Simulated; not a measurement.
Values are calculated unless marked as measured or tabulated.
Species: Sc IV. Configuration: [Ar].

Code: a radial shooting solver on a logarithmic mesh with Libxc functionals. Model: non-relativistic Kohn-Sham, TPSS, spin-polarised, spherical densities, point nucleus; meta-GGA in the generalised Kohn-Sham scheme.

Energy parts (hartree):
total: -759.01088
kinetic: 758.34079
electron-nucleus: -1775.19352
Hartree: 295.96559
exchange-correlation: -38.12374

Orbitals (lengths in bohr, moments of r in powers of bohr; r(max) is where P^2 peaks):
orbital,occ.,eigenvalue (hartree),<r>,r(max),<1/r>,<r^2>
1s,2,-162.2371,0.07354,0.04836,20.54,0.007259
2s,2,-18.56339,0.3455,0.2854,4.255,0.1411
2p,6,-15.50033,0.3085,0.2330,4.181,0.1175
3s,2,-3.17990,1.061,0.9229,1.315,1.292
3p,6,-2.38263,1.131,0.9541,1.204,1.492
3d,0,-1.18377,1.357,0.9977,0.9377,2.264
4s,0,-0.90122,2.757,2.530,0.4817,8.529

The highest occupied level is 3p at -64.835 eV. Summed over all electrons, <r^2> = 12.54 bohr^2, which gives a Langevin (diamagnetic) susceptibility term of -9.93 x 10^-6 cm^3/mol. The electron density at the nucleus is 6187 e/bohr^3. The density falls to 0.001 e/bohr^3 at r = 2.73 bohr. Virial ratio -V/T = 2.00088. For comparison, the ionisation energy in NIST's Atomic Spectra Database is 73.489 eV (measured). In exact Kohn-Sham theory the highest level is minus the ionisation energy, but local and semilocal functionals leave it too shallow, through self-interaction and a potential that decays too fast; potentials with the right tail come closer.

Run time: the run behind this took 0.1 s on one thread (processor not recorded).
